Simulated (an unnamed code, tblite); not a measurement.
(ring)Co(CO)2: gap (eV) at several levels, gas phase, relaxed structures; the unnamed code, xTB through tblite. Singlets are spin-restricted. Names give formal oxidation states. The structures are stationary points that may keep the symmetry of their start. Remarks come from the PBE and PBE0 runs and from stability tests at other levels; not every state was tested.

```csv
species,state,geometry,GFN1-xTB,GFN2-xTB,PBE-D4/def2-TZVP,r2SCAN-D4/def2-TZVP,PBE0-D4/def2-SVP,PBE0-D4/def2-TZVP,remarks
CoCp(CO)2 (C7H5CoO2),singlet,PBE-D4/def2-SVP,2.97,2.69,2.58,2.88,5.11,5.09,–
Co(C5H4SeMe)(CO)2 (C8H7CoO2Se),singlet,PBE-D4/def2-SVP,2.49,2.30,2.53,2.82,5.06,5.05,restricted SCF unstable in HF
```

Task: Estimate the rows for Co(C5H4Br)(CO)2 (C7H4BrCoO2) (singlet, r2SCAN-D4/def2-SVP geometry).

Result: 
```tsv
species	state	geometry	GFN1-xTB	GFN2-xTB	PBE-D4/def2-TZVP	r2SCAN-D4/def2-TZVP	PBE0-D4/def2-SVP	PBE0-D4/def2-TZVP	remarks
Co(C5H4Br)(CO)2 (C7H4BrCoO2)	singlet	r2SCAN-D4/def2-SVP	2.97	2.74	2.56	2.85	5.09	5.08	restricted SCF unstable in HF
```

Over the 3 species that have every level, the mean is 2.81 at GFN1-xTB, 2.58 at GFN2-xTB, 2.56 at PBE-D4/def2-TZVP, 2.85 at r2SCAN-D4/def2-TZVP, 5.09 at PBE0-D4/def2-SVP, 5.07 at PBE0-D4/def2-TZVP. Orbital gaps grow with the share of exact exchange and aren't one observable across functionals.

Hardware: 59 runs behind this (inputs of 15 to 19 atoms), on 1 to 4 threads of AMD EPYC 7R13 or Arm Neoverse V2, plus one NVIDIA H100 GPU for 24 of the runs. The unnamed code was a development build.
